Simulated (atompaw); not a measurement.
Logarithmic derivatives: Dy, PAW (atompaw)

atompaw 4.2.0.5 input, output lines left out:

```
Dy 66
LDA-PW loggrid 2001 logderivrange -5 5 251
6 6 5 4 0 0
6 1 0
5 2 0
4 3 10
0 0 0
c
c
c
c
v
v
c
c
c
v
v
c
c
v
v
3
3.00 2.75 2.40 2.65
n
n
y
0.85
n
y
1.35
n
custom polynom vanderbiltortho sinc
4 0 vpsmatchnc
2.45
3.00
2.70
3.00
3.00
3.00
1.40
1.40
```

The phase is arctan(r·u′/u) with u = r·R(r), unwrapped; energies in Ry, scanned from -5 to 5 Ry. A pole is an energy at which the radial function vanishes at the test radius. The pseudo phase is shifted by a multiple of π to meet the all-electron one at the reference energy, and phase errors are pseudo minus all-electron; the curves can meet again beyond the range given. Levels narrower than the energy grid can be missing from the lists of poles.

```tsv
channel	radius (bohr)	reference energy (Ry)	poles, all-electron	poles, pseudo	unbroken range about the reference energy with phases within 0.05 rad	phase error 1 Ry above the reference energy (rad)
s	3.00	-0.27	-3.04, 2.49	-3.04, 1.38, 3.35	below 0.7	-0.052
p	3.00	-0.10	-1.67, 3.50	-1.67, 2.55	below 0.8	-0.079
d	3.00	-0.15	0.54	0.54	the whole range	+0.000
f	3.00	-0.53	-0.51, 3.20	-0.51, 3.22	below 5.0	+0.000
```

Phases in the d channel:

| E (Ry) | all-electron | pseudo |
| --- | --- | --- |
| -5.00 | 1.419 | 1.419 |
| -4.76 | 1.415 | 1.415 |
| -4.52 | 1.411 | 1.411 |
| -4.28 | 1.406 | 1.406 |
| -4.04 | 1.401 | 1.401 |
| -3.80 | 1.395 | 1.395 |
| -3.56 | 1.389 | 1.389 |
| -3.32 | 1.382 | 1.382 |
| -3.08 | 1.374 | 1.374 |
| -2.84 | 1.365 | 1.365 |
| -2.60 | 1.354 | 1.354 |
| -2.36 | 1.341 | 1.341 |
| -2.12 | 1.327 | 1.326 |
| -1.88 | 1.308 | 1.308 |
| -1.64 | 1.284 | 1.284 |
| -1.40 | 1.252 | 1.252 |
| -1.16 | 1.206 | 1.206 |
| -0.92 | 1.133 | 1.133 |
| -0.68 | 0.996 | 0.996 |
| -0.44 | 0.653 | 0.653 |
| -0.20 | -0.357 | -0.357 |
| 0.04 | -1.172 | -1.172 |
| 0.28 | -1.440 | -1.440 |
| 0.52 | -1.563 | -1.563 |
| 0.76 | -1.640 | -1.640 |
| 1.00 | -1.700 | -1.700 |
| 1.24 | -1.757 | -1.757 |
| 1.48 | -1.818 | -1.819 |
| 1.72 | -1.895 | -1.896 |
| 1.96 | -2.005 | -2.007 |
| 2.20 | -2.189 | -2.194 |
| 2.44 | -2.545 | -2.563 |
| 2.68 | -3.206 | -3.245 |
| 2.92 | -3.848 | -3.882 |
| 3.16 | -4.185 | -4.208 |
| 3.40 | -4.357 | -4.374 |
| 3.64 | -4.457 | -4.472 |
| 3.88 | -4.523 | -4.536 |
| 4.12 | -4.570 | -4.583 |
| 4.36 | -4.605 | -4.618 |
| 4.60 | -4.634 | -4.647 |
| 4.84 | -4.657 | -4.671 |

The atompaw run behind this took 1.1 s of wall time on one thread (processor not recorded).
